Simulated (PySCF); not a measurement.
**Es²⁺: excitation energy**

Es²⁺ [Rn] 5f11 (high-spin determinant) → Es²⁺ [Rn] 5f10 7p1 (high-spin determinant), as a difference of total energies. All numbers are calculated (PySCF 2.14, scalar relativity by spin-free X2C-1e, in cc-pVDZ-X2C). Correlated levels: valence: [Xe] 4f14 5d10 frozen; valence and next inner shell: [Kr] 4d10 4f14 frozen. The calculations carry no spin-orbit coupling.

| method | excitation energy (eV) |
| --- | --- |
| UHF | 6.733 |
| LDA | 9.940 |
| PBE | 9.598 |
| PBE0 | 9.171 |
| r2SCAN | 9.217 |
| MP2 (valence) | 9.345 |
| SCS-MP2 (valence) | 9.223 |
| MP2 (valence and next inner shell) | 9.329 |
| SCS-MP2 (valence and next inner shell) | 9.113 |

How much does correlation contribute at MP2 (valence and next inner shell)?

9.329 − (6.733) = 2.596 eV, measured against UHF.

A first-order spin-orbit estimate (lowest level to lowest level, LS coupling) adds 0.278 eV.

The basis was made for the ground configuration and has no added diffuse functions, so the excitation energy can come out too high.

One determinant can mix LS terms or lose the atom's symmetry, so its energy needn't be that of a pure term.
